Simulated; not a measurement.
**Energy profile**

The step: SiHCl ([SiH][Cl]) + CH₄O ([CH3][OH]) → CH₅ClOSi ([CH3][O][SiH2][Cl]); bonds formed: Si1–H3; dative contacts that become bonds: Si1–O4; bonds broken: H3–O4 (atoms numbered as in the saddle structure below).

Si1  (-1.119, -0.449, -1.174)
Cl2  (0.565, -1.467, -1.858)
H3  (-0.883, 1.117, -0.735)
O4  (-0.554, 0.481, 0.296)
C5  (0.740, 0.478, 0.900)
H6  (-1.935, -1.575, -0.611)
H7  (1.527, 0.550, 0.146)
H8  (0.861, -0.456, 1.452)
H9  (0.799, 1.322, 1.586)
(Å)

Electronic energies by CCSD(T) at an estimated basis limit (MP2 extrapolated from triple and quadruple zeta, plus CCSD(T) − MP2 in triple zeta), on PBE0-D4/def2-TZVP structures; CH$_{5}$ClOSi, closed shell; no counterpoise correction. Basis: def2-TZVPP and def2-QZVPP; cores frozen in the correlated methods. Extrapolation: Hartree–Fock as exp(−7.88 √X), correlation as X^−2.97.

**Question.** Give the profile in kcal/mol, counted from the separated reactants. (Judge from chemistry; the value comes from the calculation.)

**Answer.** The calculation gives:
```tsv
point	kcal/mol
separated: SiHCl (linked as [SiH][Cl]; Si1, Cl2, H6; singlet) + CH$_{4}$O (linked as [CH3][OH]; H3, O4, C5, H7, H8, H9; singlet)	0.00
start structure	-19.53
saddle	8.55
end structure	-72.19
```

No T1 diagnostic of these runs exceeds 0.014. The restricted Hartree–Fock reference is unstable towards an unrestricted one at one or more of these structures.

Losses and insertions of silylenes and their heavier kin drive the gas-phase chemistry of silicon and germanium vapour deposition.

For scale, one of the runs: CCSD(T)/def2-TZVPP, 216 basis functions (an equivalent command: `dft run in.yaml --threads 4`). Hardware: 4 CPU threads, shared host. Wall time 52 s; peak host memory 3.1 GiB.
